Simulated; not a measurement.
Exchange energies: the exact (Fock) value of the Kohn-Sham orbitals and density-functional approximations, in hartree. Species: Be2+ [He]; K+ [Ar]; Ba+ [Xe] 6s1; Cf97+ 1s1; Pb2+ [Hg]. Calculated with a radial shooting solver on a logarithmic mesh with Libxc functionals: non-relativistic Kohn-Sham, exchange-only LDA, spin-polarised, spherical densities, point nucleus. Every spin shell is full or empty, so the densities are truly spherical. Functionals are evaluated on that one density, not self-consistently.

| functional | Be2+ | K+ | Ba+ | Cf97+ | Pb2+ |
|---|---|---|---|---|---|
| exact | -2.24076 | -32.4639 | -188.823 | -30.6075 | -358.461 |
| LDA | -1.9270 | -30.030 | -180.06 | -26.253 | -345.00 |
| PBE | -2.2052 | -32.287 | -188.03 | -29.966 | -357.25 |
| PBEsol | -2.1074 | -31.383 | -184.71 | -28.668 | -352.10 |
| revPBE | -2.2381 | -32.404 | -188.27 | -30.414 | -357.55 |
| PW91 | -2.2121 | -32.426 | -188.82 | -30.057 | -358.63 |
| PW86 | -2.2461 | -32.594 | -188.37 | -30.497 | -357.04 |
| WC | -2.1599 | -31.983 | -187.29 | -29.370 | -356.27 |
| AM05 | -1.9992 | -30.312 | -180.61 | -27.235 | -345.69 |
| B86b | -2.2268 | -32.482 | -188.80 | -30.256 | -358.47 |
| G96 | -2.2404 | -32.499 | -189.51 | -30.482 | -360.14 |
| TPSS | -2.2461 | -32.517 | -188.20 | -30.608 | -356.92 |
| r2SCAN | -2.2465 | -32.471 | -188.56 | -30.608 | -357.81 |
| MS2 | -2.2486 | -32.467 | -187.66 | -30.607 | -356.08 |
| Tao-Mo | -2.2486 | -32.389 | -187.26 | -30.608 | -355.48 |
| TASK | -2.2465 | -31.520 | -184.66 | -30.608 | -352.03 |

Timing: 5 timed runs behind this took 0.03 to 0.2 s of wall time each (median 0.08 s), on one thread (processor not recorded).
